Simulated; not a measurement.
```xyz
8

C    -0.344   -1.005    0.251
Ti    0.293    0.856   -0.214
Cl   -0.190    2.068    1.529
Cl    2.431    0.649   -0.565
Cl   -0.832    1.406   -1.995
H     0.190   -1.341    1.146
H    -1.420   -0.967    0.441
H    -0.127   -1.667   -0.592
```

The species carries charge 0 and has multiplicity 1.

**Question.** List the PBE0/def2-TZVPP orbital energies in eV. (Best estimate.)

**Answer.** The program gave: Occupied: -4876.46, -2767.70, -2767.70, -2767.70, -546.71, -456.39, -456.39, -456.33, -278.40, -259.56, -259.56, -259.56, -197.78, -197.78, -197.78, -197.74, -197.74, -197.74, -197.73, -197.73, -197.73, -67.90, -43.39, -43.39, -43.14, -23.03, -22.79, -22.79, -19.70, -12.15, -12.15, -11.24, -10.90, -10.90, -10.34, -10.34, -10.12, -9.71, -9.71, -9.36, -8.94. Lowest empty: -3.10, -3.10, -2.48, -2.48, -1.78, 0.08, 1.75, 2.22.
